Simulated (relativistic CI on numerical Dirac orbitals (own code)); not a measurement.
## Electric-dipole transitions in Es89+

Calculated at this level of theory: Dirac-Coulomb-Breit CI, orbitals from a KLI potential per configuration, model QED (radiative potential, 1s self-energy scaled to tabulated hydrogen-like ionisation energies), unscaled Slater integrals (own radial code, finite nucleus).

CI space (outside the closed core 1s2): 2s2.2p6, 2s2.2p5.3s, 2s2.2p5.3p, 2s2.2p5.3d, 2s.2p6.3s, 2s.2p6.3p, 2s.2p6.3d, 2s2.2p5.4s, 2s2.2p5.4p, 2s2.2p5.4d, 2s2.2p5.4f, 2s2.2p4.3s2, 2s2.2p4.3s.3p, 2s2.2p5.5s, 2s2.2p4.3s.3d, 2s2.2p5.5p, 2s2.2p4.3p2, 2s2.2p5.5d, 2s2.2p5.5f, 2s2.2p5.5g, 2s2.2p4.3p.3d, 2s.2p6.4s, 2s.2p5.3s2, 2s2.2p4.3d2, 2s.2p6.4p, 2s.2p6.4d, 2s.2p6.4f, 2s.2p5.3s.3p, 2s.2p5.3s.3d, 2s.2p5.3p2, 2s.2p5.3p.3d, 2s.2p6.5s, 2s.2p6.5p, 2s.2p6.5d, 2s.2p6.5f, 2s.2p6.5g. Levels of other configurations are missing.

```tsv
λ vac (Å)	Lower	Upper	A (s⁻¹)	gf	Branching (%)
0.5475	2s2.2p6 1S_0 [1]	2s2.2p5.4d 1P°_1 [45]	4.76e+15	6.42e-01	91.3
0.5507	2s2.2p6 1S_0 [1]	2s2.2p5.3d 3D°_1 [41]	4.78e+15	6.52e-01	99.3
0.7201	2s2.2p6 1S_0 [1]	2s2.2p5.3d 1P°_1 [17]	9.44e+15	2.20e+00	100.0
1.5366	2s2.2p5.3d 3F°_4 [14]	2s2.2p5.5f 3G_5 [82]	3.13e+14	1.22e+00	64.8
1.6570	2s2.2p5.3p 3D_2 [4]	2s2.2p5.4d 3F°_3 [37]	3.07e+14	8.84e-01	76.4
1.9214	2s2.2p5.3p 3D_3 [6]	2s.2p6.3p 3P°_2 [56]	3.05e+14	8.44e-01	64.7
1.9243	2s2.2p5.3p 3D_2 [4]	2s.2p6.3p 3P°_1 [24]	3.83e+14	6.38e-01	16.3
1.9246	2s2.2p5.3s 3P°_2 [2]	2s.2p6.3s 3S_1 [22]	3.78e+14	6.29e-01	83.6
2.0540	2s2.2p5.3p 1P_1 [7]	2s2.2p5.4d 1D°_2 [43]	2.86e+14	9.04e-01	62.9
2.0550	2s2.2p5.3p 3D_3 [6]	2s2.2p5.4d 3F°_4 [42]	4.54e+14	2.59e+00	99.0
2.0588	2s2.2p5.3p 3P_2 [8]	2s2.2p5.4d 3D°_3 [44]	3.62e+14	1.61e+00	79.3
2.1214	2s2.2p5.3d 3F°_2 [40]	2s2.2p5.4f 3G_3 [108]	7.18e+14	3.39e+00	73.5
2.1233	2s2.2p5.3d 3F°_3 [11]	2s2.2p5.4f 3G_4 [47]	9.06e+14	5.51e+00	93.0
2.1238	2s2.2p5.3d 3P°_1 [12]	2s2.2p5.4f 3F_2 [48]	5.54e+14	1.87e+00	57.6
2.1257	2s.2p6.3d 3D_2 [59]	2s.2p6.4f 3F°_3 [118]	9.13e+14	4.33e+00	64.3
2.1271	2s2.2p5.3d 3D°_2 [13]	2s2.2p5.4f 3F_3 [49]	7.22e+14	3.43e+00	74.1
2.2228	2s2.2p5.3d 3F°_4 [14]	2s2.2p5.4f 3G_5 [50]	9.19e+14	7.49e+00	99.5
2.2242	2s2.2p5.3d 3P°_2 [54]	2s2.2p5.4f 3D_3 [111]	8.71e+14	4.52e+00	94.0
2.2247	2s.2p6.3d 3D_3 [60]	2s.2p6.4f 3F°_4 [120]	9.27e+14	6.19e+00	67.7
2.2255	2s2.2p5.3d 3F°_3 [55]	2s2.2p5.4f 3G_4 [110]	9.17e+14	6.13e+00	99.3
2.2262	2s2.2p5.3d 1D°_2 [15]	2s2.2p5.4f 1F_3 [52]	7.46e+14	3.88e+00	81.8
2.2311	2s2.2p5.3d 3D°_3 [16]	2s2.2p5.4f 3F_4 [53]	8.16e+14	5.48e+00	88.6
2.2320	2s.2p6.3d 1D_2 [61]	2s.2p6.4f 1F°_3 [121]	8.89e+14	4.65e+00	65.1
2.2477	2s2.2p5.3d 1P°_1 [17]	2s2.2p5.4f 1D_2 [51]	7.19e+14	2.72e+00	75.9
2.4545	2s2.2p5.3p 3D_3 [6]	2s2.2p5.4s 3P°_2 [26]	1.82e+14	8.22e-01	55.5
4.4650	2s2.2p5.4p 3D_3 [32]	2s2.2p5.5d 3F°_4 [74]	8.95e+13	2.41e+00	26.8
4.5769	2s2.2p5.4d 3F°_3 [37]	2s2.2p5.5f 3G_4 [78]	1.60e+14	4.52e+00	31.2
4.7668	2s2.2p5.4d 3F°_4 [42]	2s2.2p5.5f 3G_5 [82]	1.69e+14	6.33e+00	35.0
4.7710	2s2.2p5.4d 1D°_2 [43]	2s2.2p5.5f 1F_3 [84]	1.38e+14	3.30e+00	28.2
4.7797	2s2.2p5.4d 3D°_3 [44]	2s2.2p5.5f 3F_4 [85]	1.51e+14	4.65e+00	31.2
4.8447	2s2.2p5.4f 3D_1 [46]	2s2.2p5.5g 3F°_2 [87]	2.20e+14	3.88e+00	75.4
4.8467	2s2.2p5.4f 3G_4 [47]	2s2.2p5.5g 3H°_5 [86]	2.76e+14	1.07e+01	94.4
4.8505	2s2.2p5.4f 3F_2 [48]	2s2.2p5.5g 3G°_3 [88]	2.24e+14	5.53e+00	76.6
4.8539	2s2.2p5.4f 3F_3 [49]	2s2.2p5.5g 3G°_4 [89]	2.46e+14	7.81e+00	84.1
4.9323	2s2.2p5.4f 3G_5 [50]	2s2.2p5.5g 3H°_6 [90]	2.79e+14	1.32e+01	97.7
4.9366	2s2.2p5.4f 1D_2 [51]	2s2.2p5.5g 1F°_3 [91]	2.49e+14	6.37e+00	87.3
4.9372	2s2.2p5.4f 1F_3 [52]	2s2.2p5.5g 1G°_4 [92]	2.49e+14	8.18e+00	87.1
4.9403	2s2.2p5.4f 3F_4 [53]	2s2.2p5.5g 3G°_5 [93]	2.60e+14	1.05e+01	91.1
6.6873	2s2.2p5.3s 3P°_2 [2]	2s2.2p5.3p 3P_2 [8]	1.72e+13	5.75e-01	43.2
6.7365	2s2.2p5.3s 1P°_1 [3]	2s2.2p5.3p 3P_2 [8]	1.68e+13	5.70e-01	42.2
6.7635	2s2.2p5.3s 3P°_2 [2]	2s2.2p5.3p 3D_3 [6]	3.31e+13	1.59e+00	99.9
6.7737	2s2.2p5.3p 3D_2 [4]	2s2.2p5.3d 3F°_3 [11]	2.36e+13	1.14e+00	99.9
6.8077	2s2.2p5.3s 1P°_1 [3]	2s2.2p5.3p 1P_1 [7]	2.71e+13	5.65e-01	83.1
16.524	2s2.2p5.4s 3P°_2 [26]	2s2.2p5.4p 3D_3 [32]	7.93e+12	2.27e+00	5.6
16.692	2s2.2p5.4p 3D_2 [28]	2s2.2p5.4d 3F°_3 [37]	6.84e+12	2.00e+00	1.7
```

Terms are leading LS components. Brackets give the number of a level in order of energy, since labels repeat. The list gives strong lines, with weight on those to low levels, without lines whose two gauges differ by over a factor of 2.5, among the lowest 122 of 838 levels, so that lines to higher ones, which can be the strongest, are missing. Levels whose partners in the same complex of configurations lie outside the list can be far off, and so can their lines. Rates are taken at the computed energies, electric ones in the length gauge.

At this charge energies of transitions that change n are usually good to better than 1 %, and those within a shell (Δn = 0) to a few per cent.

(1) From the table, what is the radiative lifetime of 2s2.2p5.5f 3G_5?

Answers

(1) The listed rates from this level add up to about 4.82e+14 s⁻¹, 100 % of its decay; with all channels τ = 2.07e-15 s.

LS names give the leading component of a level, which can be under half, so a name can repeat, a term be missing and a line seem to break the LS rules.

The run behind this took 2.7 s (wall time) on one thread (processor not recorded).
